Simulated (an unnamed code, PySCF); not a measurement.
H3P2 (SMILES [PH]P), doublet, geometry from GFN2-xTB, with bond 5-2 at 1.4 times its length. Base run: CASSCF(5,4)/def2-SVP in PySCF.

PySCF was given this input:
```python
from pyscf import gto, scf, mcscf
import numpy

mol = gto.Mole()
mol.atom = '''
    P     0.91366207   -0.42337805    0.45412938
    P    -0.84073952    0.32407185   -0.48507263
    H     1.70996428    0.58680454   -0.09779636
    H    -1.07750019    1.40740959    0.36308454
    H    -2.08052762   -0.83609831    0.47243381
'''
mol.basis = 'def2-svp'
mol.spin = 1
mol.verbose = 4
mol.build()

mf = scf.ROHF(mol)
mf.kernel()
mc = mcscf.CASSCF(mf, 4, 5)
mc.fix_spin_(ss=0.75)
mc.kernel()
occ = numpy.linalg.eigvalsh(mc.fcisolver.make_rdm1(mc.ci, mc.ncas, mc.nelecas))[::-1]
ss = mc.fcisolver.spin_square(mc.ci, mc.ncas, mc.nelecas)[0]
print('natural occupations', occ.round(4), ' <S^2>', round(ss, 4))
```

Programs used: unnamed code, PySCF; a row that names a program was run with it.

Each row names what was changed in the base input (with any setting that the change needs).

```json
[
 {"change": "base", "ΔE vs base (kcal/mol)": "0.000", "natural occupations": "2.00 1.91 1.00 0.09", "<S^2> of the state": "0.75"},
 {"change": "orbitals = fixed (CASCI); correction = SC-NEVPT2", "ΔE vs base (kcal/mol)": "-139.7", "natural occupations": "2.00 1.95 1.00 0.06", "<S^2> of the state": "0.75"},
 {"change": "active space = 7 electrons, 9 orbitals", "ΔE vs base (kcal/mol)": "?", "natural occupations": "?", "<S^2> of the state": "0.75"},
 {"change": "code = unnamed; correction = SC-NEVPT2, all electrons", "ΔE vs base (kcal/mol)": "-139.5", "natural occupations": "-", "<S^2> of the state": "-"},
 {"change": "active space = 3 electrons, 5 orbitals", "ΔE vs base (kcal/mol)": "?", "natural occupations": "?", "<S^2> of the state": "0.75"},
 {"change": "correction = SC-NEVPT2", "ΔE vs base (kcal/mol)": "-139.5", "natural occupations": "2.00 1.91 1.00 0.09", "<S^2> of the state": "0.75"},
 {"change": "active space = 3 electrons, 4 orbitals", "ΔE vs base (kcal/mol)": "-1.30", "natural occupations": "1.91 1.00 0.09 0.00", "<S^2> of the state": "0.75"},
 {"change": "fix_spin_ = off", "ΔE vs base (kcal/mol)": "0.000", "natural occupations": "2.00 1.91 1.00 0.09", "<S^2> of the state": "0.75"},
 {"change": "code = unnamed", "ΔE vs base (kcal/mol)": "0.002", "natural occupations": "-", "<S^2> of the state": "-"},
 {"change": "active space = 5 electrons, 7 orbitals", "ΔE vs base (kcal/mol)": "?", "natural occupations": "?", "<S^2> of the state": "0.75"},
 {"change": "solver = newton", "ΔE vs base (kcal/mol)": "0.000", "natural occupations": "2.00 1.91 1.00 0.09", "<S^2> of the state": "0.75"}
]
```

Complete the blanks.


- active space = 7 electrons, 9 orbitals, ΔE vs base (kcal/mol): -29.28
- active space = 7 electrons, 9 orbitals, natural occupations: 1.98 1.96 1.91 1.00 0.09 0.03 0.02 0.01 0.01
- active space = 3 electrons, 5 orbitals, ΔE vs base (kcal/mol): -2.25
- active space = 3 electrons, 5 orbitals, natural occupations: 1.91 1.00 0.08 0.00 0.00
- active space = 5 electrons, 7 orbitals, ΔE vs base (kcal/mol): -12.60
- active space = 5 electrons, 7 orbitals, natural occupations: 1.97 1.91 1.00 0.09 0.02 0.01 0.00

Active orbitals are taken around the Fermi level unless the row says otherwise; CASSCF can end in different local minima, and two programs can end on different orbitals. State-averaged rows give the lowest state.

Open shells are given as the SCF converged; they aren't shown to be the lowest states, and a large step between rows can be another state.
